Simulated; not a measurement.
Cu(PH3)(vinyl) (C2H6CuP). Charge 0, multiplicity 1. Geometry r2SCAN-D4/def2-SVP.

```tsv
atom	x (Å)	y (Å)	z (Å)
Cu1	-0.3234	-0.1356	0.1882
P2	-2.0010	1.1586	0.7171
H3	-1.8255	2.2169	1.6522
H4	-3.1685	0.5977	1.3058
H5	-2.6608	1.9222	-0.2861
C6	1.1304	-1.2541	-0.2734
C7	2.2491	-0.8449	-0.9051
H8	1.1135	-2.3323	-0.0307
H9	2.4095	0.1992	-1.2099
H10	3.0767	-1.5277	-1.1581
```

HSE06 is defined as in plane-wave codes, on full-range PBE exchange.

Q: Estimate the orbital energies around the gap (eV) with HF/STO-3G, BLYP-D4/def2-TZVP, r2SCAN-D4/def2-TZVP, PBE0-D4/def2-TZVP, HSE06-D4/def2-TZVP.

A: 
| orbital | HF/STO-3G | BLYP-D4/def2-TZVP | r2SCAN-D4/def2-TZVP | PBE0-D4/def2-TZVP | HSE06-D4/def2-TZVP |
| --- | --- | --- | --- | --- | --- |
| HOMO−9 | -15.10 | -9.90 | -10.39 | -11.52 | -11.10 |
| HOMO−8 | -14.90 | -9.32 | -9.79 | -10.88 | -10.46 |
| HOMO−7 | -14.22 | -8.30 | -8.70 | -9.78 | -9.37 |
| HOMO−6 | -13.76 | -6.54 | -6.79 | -8.36 | -7.94 |
| HOMO−5 | -12.90 | -6.44 | -6.69 | -8.05 | -7.64 |
| HOMO−4 | -12.55 | -6.14 | -6.33 | -7.99 | -7.57 |
| HOMO−3 | -10.25 | -5.87 | -6.09 | -7.98 | -7.56 |
| HOMO−2 | -9.14 | -5.87 | -6.09 | -7.90 | -7.49 |
| HOMO−1 | -7.76 | -5.18 | -5.45 | -6.34 | -5.94 |
| HOMO | -2.60 | -4.92 | -5.07 | -6.03 | -5.63 |
| LUMO | 3.66 | -1.49 | -1.42 | -0.75 | -1.12 |
| LUMO+1 | 6.64 | -1.43 | -1.34 | -0.69 | -1.07 |
| LUMO+2 | 9.74 | -0.87 | -0.33 | -0.15 | -0.51 |
| LUMO+3 | 10.92 | 0.13 | 0.30 | 1.14 | 0.75 |
| LUMO+4 | 11.52 | 0.97 | 1.35 | 1.76 | 1.41 |
| LUMO+5 | 13.22 | 1.37 | 1.77 | 2.25 | 1.88 |

Run times: 5 timed runs behind this (inputs of 10 atoms) took 0.35 to 4.2 s of wall time each (median 2.9 s), on 4 threads of Arm Neoverse V1. For example: BLYP-D4/def2-TZVP single point, 2 s; PBE0-D4/def2-TZVP single point, 2.9 s; r2SCAN-D4/def2-TZVP single point, 4.2 s. Launch command: `dft run in.yaml --threads 4 --pin off --events-out ev --progress --plain --max-ram 3916MiB`. Each time covers all that its run computed. The hosts were shared, and the program was a development build.
